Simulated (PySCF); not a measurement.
C₅H₂BrClO₂.
Cartesian coordinates in Å at the GFN2-xTB level; atoms count from 1:
```xyz
11
C5H2BrClO2 angstrom
O      2.8650   -0.6703    0.1905
C      2.0438    0.1758    0.0435
Br     2.5991    2.0429   -0.1990
C      0.6157    0.0399    0.0135
C     -0.1550   -1.0998    0.1477
C     -1.4913   -0.6878    0.0436
C     -1.4420    0.6732   -0.1475
Cl    -2.6850    1.7996   -0.3515
O     -0.1879    1.1172   -0.1669
H      0.2136   -2.0936    0.3007
H     -2.3705   -1.2944    0.0994
```

The closed-shell SCF was solved with PySCF and density fitting under several settings on one GFN2-xTB geometry (grid level 2 and gas phase unless stated).

```json
{"settings": "PBE0/pcSseg-1", "basis functions": "194", "SCF cycles": "13", "E (Eh)": "-3375.3558", "HOMO (eV)": "-7.60", "LUMO (eV)": "-2.44", "dipole (D)": "4.19"}
{"settings": "CAM-B3LYP/def2-SVPD", "basis functions": "230", "SCF cycles": "14", "E (Eh)": "-3375.8174", "HOMO (eV)": "-8.79", "LUMO (eV)": "-1.46", "dipole (D)": "4.16"}
{"settings": "B97-2/pcseg-1", "basis functions": "153", "SCF cycles": "13", "E (Eh)": "-3376.7154", "HOMO (eV)": "-7.41", "LUMO (eV)": "-2.52", "dipole (D)": "4.25"}
{"settings": "OLYP/def2-SVPD, damping 0.3 at the start, DIIS from the seventh cycle", "basis functions": "230", "SCF cycles": "31", "E (Eh)": "-3376.4974", "HOMO (eV)": "-6.43", "LUMO (eV)": "-3.13", "dipole (D)": "4.23"}
{"settings": "B97-D/cc-pVDZ, start guess sap", "basis functions": "153", "SCF cycles": "37", "E (Eh)": "-3377.6164", "HOMO (eV)": "-6.27", "LUMO (eV)": "-2.88", "dipole (D)": "4.10"}
```

Estimate the rows for these settings: (1) PBE/pcSseg-1, IEF-PCM chloroform; (2) OLYP/def2-SVP.

```tsv
settings	basis functions	SCF cycles	E (Eh)	HOMO (eV)	LUMO (eV)	dipole (D)
PBE/pcSseg-1, IEF-PCM chloroform	194	15	-3375.2607	-6.39	-3.11	5.14
OLYP/def2-SVP	158	15	-3376.4645	-6.21	-2.82	4.06
```

Over all rows, what range does the HOMO–LUMO gap span?

From 3.28 eV (PBE/pcSseg-1, IEF-PCM chloroform) to 7.33 eV (CAM-B3LYP/def2-SVPD). The functional of the narrowest has no exact exchange, that of the widest range-separated exact exchange.

And the dipole moment?

From 4.06 D (OLYP/def2-SVP) to 5.14 D (PBE/pcSseg-1, IEF-PCM chloroform); the largest is 1.27 times the smallest, and the median is 4.19 D.

Compare two rows with the functional OLYP: OLYP/def2-SVP and OLYP/def2-SVPD, damping 0.3 at the start, DIIS from the seventh cycle. Which energy is lower, and by how much?

OLYP/def2-SVPD, damping 0.3 at the start, DIIS from the seventh cycle (230 functions) lies 0.0329 Eh or 21 kcal/mol below OLYP/def2-SVP (158 functions).

B97-D ran without the empirical dispersion term, which would shift the total energy alone. Cycle counts include a coarse-grid stage where the run had one. Geometry: GFN2-xTB, one conformer.

Wall times with 11 atoms in the input: B97-2/pcseg-1 indirect spin-spin coupling, 15 s; PBE/pcSseg-1 NMR shielding, 24 s; OLYP/def2-SVP NMR shielding, 28 s; TDDFT CAM-B3LYP/def2-SVPD, 59 s; B97-D/cc-pVDZ indirect spin-spin coupling, 67 s; PBE0/pcSseg-1 NMR shielding, 80 s; TDDFT OLYP/def2-SVPD, 95 s. They ran on one thread of Arm Neoverse V1 or Arm Neoverse V2 (where recorded). Each time covers all that its run computed. Some hosts were shared with other jobs.
